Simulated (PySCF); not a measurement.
Species: C₈H₆.
Geometry (GFN2-xTB, Å), atoms numbered from 1 in this order:
```
atom  x, y, z in Å
C1     3.408    0.930    2.786
C2     2.618    1.006    1.880
C3     1.728    1.094    0.856
C4     0.950    1.193   -0.060
C5    -0.003    1.273   -1.148
C6    -0.867    0.100   -1.156
C7    -1.560   -0.876   -1.132
C8    -2.409   -2.048   -1.125
H9     4.095    0.863    3.574
H10   -0.614    2.177   -1.033
H11    0.536    1.337   -2.101
H12   -1.965   -2.822   -0.500
H13   -2.522   -2.433   -2.138
H14   -3.393   -1.795   -0.730
```

Jobs on this species (14 atoms, 54 electrons) with PySCF (density fitting). Hardware of each: one thread of an Arm Neoverse V1, on a shared host. Times come from a shared host and carry two figures at best. Peak memory is the resident size of the whole Python process, interpreter and libraries included.

```json
{"level and settings": "KT2/6-311G**", "work": "shieldings", "basis functions": "180", "SCF cycles": "?", "wall time": "?", "peak memory": "?"}
{"level and settings": "B3LYP/6-31++G**", "work": "spin–spin couplings from 14 perturbed nuclei, spin–dipole term left out", "basis functions": "180", "SCF cycles": "?", "wall time": "?", "peak memory": "?"}
{"level and settings": "X3LYP/6-31++G**, grid level 4", "work": "spin–spin couplings from 14 perturbed nuclei, spin–dipole term left out", "basis functions": "180", "SCF cycles": "15", "wall time": "43 s", "peak memory": "0.91 GiB"}
{"level and settings": "OLYP/pcSseg-1", "work": "shieldings", "basis functions": "166", "SCF cycles": "16", "wall time": "26 s", "peak memory": "0.78 GiB"}
```

Fill in the missing figures.

- KT2/6-311G**; shieldings: 31 s, 0.69 GiB, 17 SCF cycles
- B3LYP/6-31++G**; spin–spin couplings from 14 perturbed nuclei, spin–dipole term left out: 30 s, 0.87 GiB, 15 SCF cycles

What do all jobs in the table cost together?

About 2.2 min; the longest takes about 33 % of that, and about 1.7 times as long as the shortest.
